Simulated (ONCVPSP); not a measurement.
# praseodymium (Pr): ONCV pseudisation with PBEsol, scalar-relativistic reference atom.

The input file (ONCVPSP 4.0.1):

```
# ATOM AND REFERENCE CONFIGURATION
# atsym  z   nc   nv     iexc    psfile
  Pr 59.00    9    4  -116133      upf
#
#   n    l    f
    1    0    2.00
    2    0    2.00
    2    1    6.00
    3    0    2.00
    3    1    6.00
    3    2   10.00
    4    0    2.00
    4    1    6.00
    4    2   10.00
    4    3    3.00
    5    0    2.00
    5    1    6.00
    6    0    2.00
#
# PSEUDOPOTENTIAL AND OPTIMIZATION
# lmax
    3
#
#   l,   rc,      ep,       ncon, nbas, qcut
    0    2.30    0.00    3    6    6.70
    1    2.45    0.00    3    5    6.30
    2    2.65    0.36    4    7    4.20
    3    1.80    0.00    4    9   10.00
#
# LOCAL POTENTIAL
# lloc, lpopt,  rc(5),   dvloc0
    4    5    1.80    2.00
#
# VANDERBILT-KLEINMAN-BYLANDER PROJECTORs
# l, nproj, debl
    0    2    1.60
    1    1    2.50
    2    2    3.60
    3    2    3.10
#
# MODEL CORE CHARGE
# icmod, fcfact, rcfact
    1    0.25    0.00
#
# LOG DERIVATIVE ANALYSIS
# epsh1, epsh2, depsh
   -3.00    5.00    0.02
#
# OUTPUT GRID
# rlmax, drl
    6.00    0.01
#
# TEST CONFIGURATIONS
# ncnf
    4
# nvcnf
#   n    l    f
    4
    4    3    3.00
    5    0    2.00
    5    1    6.00
    6    0    1.00
#
    4
    4    3    3.00
    5    0    2.00
    5    1    6.00
    6    0    0.00
#
    4
    4    3    2.00
    5    0    2.00
    5    1    6.00
    6    0    0.00
#
    5
    4    3    3.00
    5    0    2.00
    5    1    6.00
    6    0    0.00
    6    1    2.00
#
```

Command:

```bash
oncvpsp.x < Pr.dat > Pr.out
```

The program printed (shortened: citation, most of the input echo, consistency checks and plot data are left out):

```
ONCVPSP  (Optimized Norm-Conservinng Vanderbilt PSeudopotential)
scalar-relativistic version 4.0.1

#   n    l    f        energy (Ha)
    1    0    2.00    -1.5360772E+03
    2    0    2.00    -2.4712759E+02
    2    1    6.00    -2.2114827E+02
    3    0    2.00    -5.3307421E+01
    3    1    6.00    -4.5080433E+01
    3    2   10.00    -3.3525777E+01
    4    0    2.00    -1.0588008E+01
    4    1    6.00    -7.9000082E+00
    4    2   10.00    -4.0572721E+00
    4    3    3.00    -4.7170951E-02
    5    0    2.00    -1.4350616E+00
    5    1    6.00    -7.8927855E-01
    6    0    2.00    -1.2789163E-01

Reference configufation results
  iterations    31
  all-electron total energy (Ha)   -9.23389474D+03

Begin loop to  construct optimized pseudo wave functions
and semi-local pseudopoentials for all angular momenta

Calculating optimized projector #   1

 for l=   0

    Fraction of norm inside rc  0.930760
    Optimizing pswf for qcut=   6.70 a_B^-1,  ecut=  22.44 Ha
    Residual kinetic energy error=  9.58D-08 Ha

    Energy error per electron        Cutoff
         Ha          eV             Ha
         0.01000     0.27211        8.84
         0.00100     0.02721       11.74
         0.00010     0.00272       14.05
         0.00001     0.00027       15.83

Calculating optimized projector #   2

 for l=   0

    Fraction of norm inside rc  0.050975
    Optimizing pswf for qcut=   6.70 a_B^-1,  ecut=  22.44 Ha
    Residual kinetic energy error=  4.39D-09 Ha

    Energy error per electron        Cutoff
         Ha          eV             Ha
         0.01000     0.27211        6.51
         0.00100     0.02721       10.47
         0.00010     0.00272       13.59
         0.00001     0.00027       16.09

Calculating optimized projector #   1

 for l=   1

    Fraction of norm inside rc  0.870384
    Optimizing pswf for qcut=   6.31 a_B^-1,  ecut=  19.89 Ha
    Residual kinetic energy error=  1.31D-06 Ha

    Energy error per electron        Cutoff
         Ha          eV             Ha
         0.01000     0.27211        3.89
         0.00100     0.02721        5.17
         0.00010     0.00272        8.16
         0.00001     0.00027       11.92

WARNING wellstate: moderately localized bound state found for n= 5 l=  2
WARNING scattering state with energy  0.05000000
WARNING will be used for the first projector

   Wellstate for l =  2  n =  6
     eigenvalue =   0.0500
     asymptotic potential =   0.5500
     half-point radius = 24.2321

   Wellstate for l =  2  n =  8
     eigenvalue =   3.6500
     asymptotic potential =   4.1500
     half-point radius =  4.3231

Calculating optimized projector #   1

 for l=   2

    Fraction of norm inside rc  0.070168
    Optimizing pswf for qcut=   4.20 a_B^-1,  ecut=   8.82 Ha
    Residual kinetic energy error=  2.51D-06 Ha

    Energy error per electron        Cutoff
         Ha          eV             Ha
         0.01000     0.27211        2.93
         0.00100     0.02721        4.91
         0.00010     0.00272        6.55
         0.00001     0.00027        8.07

Calculating optimized projector #   2

 for l=   2

    Fraction of norm inside rc  0.198938
    Optimizing pswf for qcut=   4.20 a_B^-1,  ecut=   8.82 Ha
    Residual kinetic energy error=  3.00D-04 Ha

    Energy error per electron        Cutoff
         Ha          eV             Ha
         0.01000     0.27211        7.22
         0.00100     0.02721        8.62
         0.00010     0.00272       15.72
         0.00001     0.00027       23.93

   Wellstate for l =  3  n =  6
     eigenvalue =   3.0528
     asymptotic potential =   3.5528
     half-point radius =  3.0528

Calculating optimized projector #   1

 for l=   3

    Fraction of norm inside rc  0.839327
    Optimizing pswf for qcut=  10.00 a_B^-1,  ecut=  50.00 Ha
    Residual kinetic energy error=  9.20D-05 Ha

    Energy error per electron        Cutoff
         Ha          eV             Ha
         0.01000     0.27211       34.84
         0.00100     0.02721       40.36
         0.00010     0.00272       49.19

Calculating optimized projector #   2

 for l=   3

    Fraction of norm inside rc  0.252002
    Optimizing pswf for qcut=  10.00 a_B^-1,  ecut=  50.00 Ha
    Residual kinetic energy error=  7.33D-05 Ha

    Energy error per electron        Cutoff
         Ha          eV             Ha
         0.01000     0.27211       39.29
         0.00100     0.02721       44.75
         0.00010     0.00272       49.38
         0.00001     0.00027      121.93

Construct Vanderbilt / Kleinmman-Bylander projectors

B matrix Hermiticity error, ll=   0
   1   2    8.5685E-05

  Orthonormal projector coefficients  3.0019E+01  1.1529E+00

B matrix Hermiticity error, ll=   2
   1   2   -5.3086E-05

  Orthonormal projector coefficients  1.4730E+00  2.6518E-01

B matrix Hermiticity error, ll=   3
   1   2   -4.0813E-04

  Orthonormal projector coefficients -1.3032E+01 -4.6004E+00

Model core correction analysis
  based on d2Exc/dn_idn_j

d2excae - all-electron derivatives

   -1.610068D-02   -1.338247D-02   -1.041799D-02   -7.240730D-04
   -1.331247D-02   -2.473501D-02   -2.119443D-02   -9.332203D-04
   -1.037194D-02   -2.134269D-02   -2.058689D-02   -5.910329D-04
   -8.879743D-04   -1.268358D-03   -1.160177D-03   -1.052016D-04

d2excps - pseudofunction derivatives with no core correction

   -4.394766D-02   -2.636574D-02   -1.918490D-02   -1.832764D-03
   -2.629752D-02   -2.749647D-02   -2.297275D-02   -1.174232D-03
   -1.914026D-02   -2.312202D-02   -2.121732D-02   -7.932987D-04
   -1.997720D-03   -1.511258D-03   -1.365617D-03   -1.269953D-04

rms 2nd derivative error    8.956096E-03

Polynomial model core charge

d2excps - pseudofunction derivatives with core correction

   -2.370270D-02   -1.768723D-02   -1.360160D-02   -1.060378D-03
   -1.761745D-02   -2.322921D-02   -2.021497D-02   -8.106491D-04
   -1.355571D-02   -2.036324D-02   -1.946913D-02   -5.579793D-04
   -1.224224D-03   -1.145760D-03   -1.127087D-03   -9.579093D-05

rms 2nd derivative error    2.747957E-03

Pseudoatom total energy  -47.313161

Diagnostic tests using Vanderbilt-Kleinman-Bylander pseudopotentials
  1 or more projectors used as specified by nproj input data

   l    rcore       rmatch      e in        delta e   norm test  slope test

   0   2.3072447   2.3772977  -1.4350616   0.0000115   0.9999889   0.9999923
   0   2.3072447   2.3772977  -0.1278916   0.0000027   1.0000557   1.0000264

   1   2.4641744   2.5389921  -0.7892786   0.0000017   0.9999990   1.0000055

   2   2.6634540   2.7443222   0.0500000   0.0000005   1.0000347   1.0000347
   2   2.6634540   2.7443222   3.6500000   0.0000135   1.0001263   1.0001263

   3   1.8054125   1.8602288  -0.0471710   0.0000010   1.0001909   1.0001845
   3   1.8054125   1.8602288   3.0528290   0.0000566   1.0001201   1.0001201

 Testing for bound ghosts
   n   l    E NL Schr. Eq   E Basis Diag.   E Cutoff

   1   0       -1.435050       -1.435019     24.14
   2   0       -0.127889       -0.095381     24.14

   2   1       -0.789277       -0.789118      9.39

   3   2       -0.074869       -0.070088     36.45

   4   3       -0.047170       -0.045309    151.50

 Testing for highly-localized positive-energy ghosts
       l    <radius>/rc     E Basis Diag.   E Cutoff

       0        0.199651       31.606413     24.14  WARNING - GHOST(+)

Test configuration 0

   n   l     f        eae           eps        diff
   1   0  2.0000-1536.07721342
   2   0  2.0000 -247.12758515
   2   1  6.0000 -221.14826682
   3   0  2.0000  -53.30742077
   3   1  6.0000  -45.08043258
   3   2 10.0000  -33.52577714
   4   0  2.0000  -10.58800770
   4   1  6.0000   -7.90000817
   4   2 10.0000   -4.05727209
   4   3  3.0000   -0.04717095   -0.04716991    1.05D-06
   5   0  2.0000   -1.43506162   -1.43505016    1.15D-05
   5   1  6.0000   -0.78927855   -0.78927689    1.66D-06
   6   0  2.0000   -0.12789163   -0.12788889    2.74D-06

    Total energies and differences
      AE_ref= -9.23389474D+03  AE_tst= -9.23389474D+03  dif=  0.00D+00
      PS_ref= -4.73131614D+01  PS_tst= -4.73131614D+01  dif= -8.97D-12
      PSP excitation error=  8.97D-12

Test configuration 1

   n   l     f        eae           eps        diff
   1   0  2.0000-1536.29135909
   2   0  2.0000 -247.34064582
   2   1  6.0000 -221.36148180
   3   0  2.0000  -53.51898586
   3   1  6.0000  -45.29203027
   3   2 10.0000  -33.73751595
   4   0  2.0000  -10.80010427
   4   1  6.0000   -8.11231875
   4   2 10.0000   -4.26995663
   4   3  3.0000   -0.26008210   -0.26070464   -6.23D-04
   5   0  2.0000   -1.65102412   -1.65082242    2.02D-04
   5   1  6.0000   -1.00477846   -1.00454801    2.30D-04
   6   0  1.0000   -0.29703740   -0.29698723    5.02D-05

    Total energies and differences
      AE_ref= -9.23389474D+03  AE_tst= -9.23368321D+03  dif=  2.12D-01
      PS_ref= -4.73131614D+01  PS_tst= -4.71021478D+01  dif=  2.11D-01
      PSP excitation error=  5.14D-04

Test configuration 2

psatom: WARNING lschvkbb convergence error n,l,iter=   4   3   3
ea(ii),et,emin,emax -4.716991E-02 -5.188690E-02 -5.188690E-02 -5.188690E-02
run_config: WARNING for fully non-local PS atom, stg. 1
 WARNING no output for configuration 3

Test configuration 3

psatom: WARNING lschvkbb convergence error n,l,iter=   4   3   3
ea(ii),et,emin,emax -4.716991E-02 -5.188690E-02 -5.188690E-02 -5.188690E-02
run_config: WARNING for fully non-local PS atom, stg. 1
 WARNING no output for configuration 4

Test configuration 4

psatom: WARNING lschvkbb convergence error n,l,iter=   4   3   3
ea(ii),et,emin,emax -4.716991E-02 -5.188690E-02 -5.188690E-02 -5.188690E-02
run_config: WARNING for fully non-local PS atom, stg. 1
 WARNING no output for configuration 5
```

The run took about 5.3 s on one core of a shared server CPU.
